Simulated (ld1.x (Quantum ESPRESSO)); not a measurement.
How hard is this polonium (Po) TM potential?

Po (Z = 84), norm-conserving Troullier–Martins (Kleinman–Bylander form), made with ld1.x (Quantum ESPRESSO) 7.5 (BLYP, scalar-relativistic). Core [Xe] 4f14, reference 5d10 6s2 6p1 (charge +3). Waves: 6s (bound): rc 1.55 bohr; 6p (bound): rc 1.60 bohr; 5d (bound): rc 1.25 bohr. Local part: all-electron potential smoothed inside 1.15 bohr (lloc = -1). Core correction: none.

The pseudo-atom Hamiltonian at the reference potential is diagonalised in spherical Bessel functions j_l(qr) that vanish at 20 bohr, with q² up to the cutoff. All-electron valence levels (Ry): 6s -3.2044, 6p -2.2062, 5d -4.5442.

Q: How do the lowest levels (Ry) of each channel move with the cutoff, and are there ghosts?

A:

| cutoff (Ry) | s #1 | s #2 | s #3 | p #1 | p #2 | p #3 | d #1 | f #1 | Σ f·Δε (mRy) |
| --- | --- | --- | --- | --- | --- | --- | --- | --- | --- |
| 8 | -3.2095 | -2.6627 | -1.1972 | -2.2439 | -0.9433 | -0.5144 | -2.3022 | -0.7913 | 22468.3 |
| 15 | -9.6754 | -3.1021 | -1.2461 | -2.4127 | -0.9865 | -0.5312 | -3.2190 | -0.8393 | 13663.3 |
| 30 | -19.4412 | -3.1935 | -1.2483 | -3.9253 | -1.8788 | -0.9024 | -4.3168 | -0.9045 | 2623.3 |
| 45 | -22.0354 | -3.2000 | -1.2506 | -6.9600 | -2.1825 | -0.9459 | -4.5278 | -0.9512 | 196.5 |
| 60 | -22.6515 | -3.2026 | -1.2628 | -7.7966 | -2.1957 | -0.9469 | -4.5420 | -0.9730 | 36.1 |
| 90 | -22.9097 | -3.2037 | -1.2742 | -8.2614 | -2.2016 | -0.9473 | -4.5435 | -0.9865 | 13.6 |
| 140 | -22.9474 | -3.2043 | -1.2754 | -8.3554 | -2.2057 | -0.9481 | -4.5442 | -0.9881 | 1.1 |
| 200 | -22.9476 | -3.2044 | -1.2756 | -8.3557 | -2.2062 | -0.9483 | -4.5442 | -0.9881 | 0.1 |
| 400 | -22.9477 | -3.2044 | -1.2756 | -8.3559 | -2.2062 | -0.9483 | -4.5442 | -0.9882 | 0.0 |

Result: ghost states, extra bound levels that the all-electron valence spectrum of the same l lacks: s at -312.2 eV, p at -113.7 eV (a true bound ghost makes a file unfit for plane-wave use); 10 mRy is reached at 100 Ry and 1 mRy at 160 Ry.

Cost: the run behind this took 3.2 s of wall time on one thread (processor not recorded).
